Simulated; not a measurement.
Ac3+, 86 electrons, occupied as [Rn].

All-electron calculation, scalar-relativistic Kohn-Sham, SCAN, spin-polarised, spherical densities, finite nucleus; meta-GGA in the generalised Kohn-Sham scheme; Fermi nuclear charge, rms radius 5.6697 fm. Program: a radial shooting solver on a logarithmic mesh with Libxc functionals.

Energy parts (eV):
part                       energy
total                  -699173.53
kinetic                 810806.19
electron-nucleus      -1758125.41
Hartree                 260274.87
exchange-correlation    -12129.17

Orbitals (lengths in bohr, moments of r in powers of bohr):
orbital  occ.  eigenvalue (eV)       <r^4>
1s          2        -107131.0   2.335e-07
2s          2        -19830.73  0.00003245
2p          6        -16660.62  0.00002866
3s          2        -4977.201    0.001147
3p          6        -4085.261    0.001339
3d         10        -3267.692    0.001035
4s          2        -1261.143     0.02364
4p          6        -968.2009     0.03238
4d         10        -657.9570     0.04154
4f         14        -325.4532     0.05195
5s          2        -288.2853      0.4598
5p          6        -200.1060      0.7581
5d         10        -103.1724       1.690
6s          2         -62.9638       11.62
6p          6         -41.7757       24.32

The highest occupied level is 6p at -41.776 eV. The density falls to 0.001 e/bohr^3 at r = 3.67 bohr. Summed over all electrons, <r^2> = 51.99 bohr^2, which gives a Langevin (diamagnetic) susceptibility term of -41.2 x 10^-6 cm^3/mol.

Timing: the calculation behind this took 0.3 s of wall time on one thread (processor not recorded).
